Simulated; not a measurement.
Results of a calculation; reference values are marked as such.
The rutherfordium ion Rf2+, configuration [Rn] 5f14 7s2.

Level of theory: non-relativistic Kohn-Sham, exchange-only PBE, spin-polarised, spherical densities, point nucleus; relativity is left out, which matters for an element this heavy (a radial shooting solver on a logarithmic mesh with Libxc functionals).

Energy parts (eV):
total: -934277.39
kinetic: 934277.39
electron-nucleus: -2215432.43
Hartree: 361185.30
exchange: -14307.66

Orbitals (lengths in bohr, moments of r in powers of bohr; r(90%) holds 90 % of the orbital's charge):
orbital  occ.  eigenvalue (eV)  r(90%)
1s          2        -129605.1  0.0258
2s          2        -23055.54  0.0926
2p          6        -22399.80  0.0821
3s          2        -6056.817   0.217
3p          6        -5727.001   0.209
3d         10        -5110.567   0.187
4s          2        -1637.185   0.442
4p          6        -1478.197   0.443
4d         10        -1179.942   0.442
4f         14        -761.3155   0.428
5s          2        -378.2384   0.876
5p          6        -311.8019   0.910
5d         10        -192.8085    1.00
5f         14         -48.2252    1.36
6s          2         -66.9500    1.97
6p          6         -47.8927    2.22
7s          2         -16.5041    4.76

The highest occupied level is 7s at -16.504 eV. Summed over all electrons, <r^2> = 70.84 bohr^2, which gives a Langevin (diamagnetic) susceptibility term of -56.1 x 10^-6 cm^3/mol.

Cost: the run behind this needed 0.48 s on one thread (processor not recorded).
